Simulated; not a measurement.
Species: Hf. Configuration: [Xe] 4f14 5d1 6s2 6p1 (not the ground configuration).

All-electron calculation, scalar-relativistic Kohn-Sham, BLYP, spin-unpolarised, spherical densities, point nucleus. Program: a radial shooting solver on a logarithmic mesh with Libxc functionals.

Energy parts (eV):
part                       energy
total                  -410322.22
kinetic                 449667.47
electron-nucleus      -1012070.95
Hartree                 160471.64
exchange-correlation     -8390.39

Orbitals (lengths in bohr, moments of r in powers of bohr; r(90%) holds 90 % of the orbital's charge):
| orbital | occ. | eigenvalue (eV) | <r^2> | r(90%) | <r^4> | <r> |
|---|---|---|---|---|---|---|
| 1s | 2 | -65298.55 | 0.0004948 | 0.0345 | 6.616e-07 | 0.01898 |
| 2s | 2 | -11170.01 | 0.007639 | 0.125 | 0.0001006 | 0.08036 |
| 2p | 6 | -9808.020 | 0.006283 | 0.117 | 0.00007813 | 0.07172 |
| 3s | 2 | -2547.353 | 0.04976 | 0.306 | 0.003730 | 0.2087 |
| 3p | 6 | -2140.569 | 0.05041 | 0.312 | 0.003987 | 0.2085 |
| 3d | 10 | -1659.280 | 0.04187 | 0.293 | 0.003093 | 0.1890 |
| 4s | 2 | -515.5395 | 0.2475 | 0.673 | 0.08909 | 0.4682 |
| 4p | 6 | -382.1099 | 0.2819 | 0.724 | 0.1188 | 0.4977 |
| 4d | 10 | -209.7776 | 0.3325 | 0.804 | 0.1799 | 0.5352 |
| 4f | 14 | -20.0011 | 0.5915 | 1.15 | 0.9466 | 0.6761 |
| 5s | 2 | -70.2388 | 1.443 | 1.63 | 3.093 | 1.132 |
| 5p | 6 | -38.6393 | 2.026 | 1.96 | 6.413 | 1.335 |
| 5d | 1 | -4.8622 | 6.194 | 3.63 | 80.08 | 2.256 |
| 6s | 2 | -6.4267 | 12.07 | 4.81 | 230.7 | 3.258 |
| 6p | 1 | -2.1187 | 25.43 | 7.13 | 1120 | 4.681 |

The highest occupied level is 6p at -2.119 eV. Summed over all electrons, <r^2> = 85.46 bohr^2, which gives a Langevin (diamagnetic) susceptibility term of -67.7 x 10^-6 cm^3/mol.

Run time: the run behind this took 0.25 s (wall time) on one thread (processor not recorded).
